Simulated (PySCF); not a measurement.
Stepwise substitution at one centre (In OCH3-C2H5). All species are isolated molecules in the gas phase. One relaxed conformer stands for each flexible species; it need not be the lowest. Strings in code marks are SMILES.

Method: TPSSh-D3(BJ)/def2-TZVP // CAM-B3LYP-D3(BJ)/def2-SVP run with PySCF. All candidates: neutral, multiplicity 1. Delta-SCF ions had no search for a lower state. Excitations are Tamm–Dancoff values on a coarser integration grid. The basis has no diffuse functions, so Rydberg states are missing or too high.

```json
{
 "T1 excitation (TDA)": "3.65 eV",
 "vertical ionisation energy (Delta-SCF)": "8.96 eV",
 "S1 excitation (TDA)": "3.94 eV"
}
```

Q: Name which member has these values.
(A) `C[CH2][In]([CH2]C)[O]C`
(B) `C[CH2][In]([CH2]C)[CH2]C`
(C) `C[O][In]([O]C)[O]C`

A: C, `C[O][In]([O]C)[O]C`. The others give `C[CH2][In]([CH2]C)[O]C`: 4.14 eV, 8.18 eV, 4.40 eV; `C[CH2][In]([CH2]C)[CH2]C`: 3.94 eV, 7.93 eV, 4.14 eV
